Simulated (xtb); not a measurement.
xtb input:

```bash
xtb mol.xyz --gfn 2 --ohess tight --chrg 0 --uhf 1
```
mol.xyz:
```
15

C     -2.55925466     0.27811847    -0.35038365
C     -1.38274317    -0.56517819     0.13212824
C     -0.11438782     0.16424112    -0.02684689
O      0.00111877     1.32551367    -0.39930523
C      1.12616143    -0.53069042     0.39525107
C      2.42813349     0.21694128     0.24767460
H     -2.66391162     1.18109552     0.33200852
H     -2.47271746     0.55864883    -1.33034955
H     -3.50203287    -0.33872131    -0.20194422
H     -1.33378523    -1.45404786    -0.47200538
H      1.04970542    -0.82401440     1.45197852
H      1.22953352    -1.45739452    -0.19318078
H      3.26852113    -0.30087419     0.54721473
H      2.37191538     1.15592872     0.83774501
H      2.60635973     0.56613602    -0.79460923
```

Question: Predict the final energy.

Answer: -19.28814 Eh (GFN2-xTB).
